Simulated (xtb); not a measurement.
The xtb input:
```
$ xtb mol.xyz --gfn 2 --chrg 1 --uhf 1 --alpb acetonitrile --json

# file mol.xyz
8

C     -2.47872317    -0.30698683    -0.18935188
C     -1.15697557    -0.96081758    -0.39560285
I      0.61070332     0.21044122     0.09731135
H     -2.64557368    -0.00101957     0.84919800
H     -3.26426753    -1.00780463    -0.47616182
H     -2.59703766     0.61002780    -0.77682678
H     -1.04755767    -1.88176413     0.19730031
H     -0.99864680    -1.26599750    -1.44128263
```

Q: Predict the partial charges in atom order from GFN2-xTB with ALPB(acetonitrile) (xtb 6.7.1).

A: C1 -0.15, C2 -0.01, I3 0.18, H4 0.18, H5 0.15, H6 0.18, H7 0.23, H8 0.23

Q: What is the computed total energy (GFN2-xTB with ALPB(acetonitrile))?

A: -10.1936 Eh
